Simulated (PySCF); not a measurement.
Someone meant to run SVWN5/STO-3G (PySCF) on C4H12Ge, charge -1, doublet, at the geometry of the source list (a state made from the parent by changing its charge; the spin is typed, not shown lowest) (in this run its highest filled SCF level lies above zero, so its values depend strongly on the basis, on diffuse functions most of all).

Input for PySCF:
```python
from pyscf import gto, scf, dft

mol = gto.Mole()
mol.atom = '''
    Ge    1.857200    0.923200   -0.020100
    C     0.555500   -0.113300    1.045800
    C    -0.777900   -0.439000    0.373200
    C    -0.599600   -1.506800   -0.700600
    C    -1.403400    0.815200   -0.224700
    H     3.172100    0.948200    0.693700
    H     2.126000    0.368600   -1.384400
    H     1.447800    2.349300   -0.201800
    H     0.366600    0.460600    1.957000
    H     1.036100   -1.042300    1.361000
    H    -1.456300   -0.835600    1.140900
    H     0.122000   -1.172000   -1.443600
    H    -1.544100   -1.706300   -1.201100
    H    -0.239000   -2.436500   -0.263900
    H    -0.827800    1.135400   -1.094300
    H    -1.407900    1.623900    0.503500
    H    -2.427300    0.627400   -0.540600
'''
mol.basis = 'sto-3g'
mol.charge = 0
mol.spin = 1
mol.verbose = 4
mol.build()

mf = dft.UKS(mol)
mf.xc = 'lda,vwn'
mf.kernel()
```

What the program printed (banner, timings and long lists left out):

```
Traceback (most recent call last):
  File "input.py", line 27, in <module>
  File "site-packages/pyscf/gto/mole.py", line 2604, in build
  File "site-packages/pyscf/gto/mole.py", line 2392, in nelec
RuntimeError: Electron number 68 and spin 1 are not consistent
Note mol.spin = 2S = Nalpha - Nbeta, not 2S+1
```

Find the mistake and give the fix.

The charge was typed as 0. The program stops before any SCF cycle: `RuntimeError: Electron number 68 and spin 1 are not consistent`. Mend: charge=-1.
```diff
 mol.basis = 'sto-3g'
-mol.charge = 0
+mol.charge = -1
 mol.spin = 1
```
The mended run converges to -2205.56688 Eh.
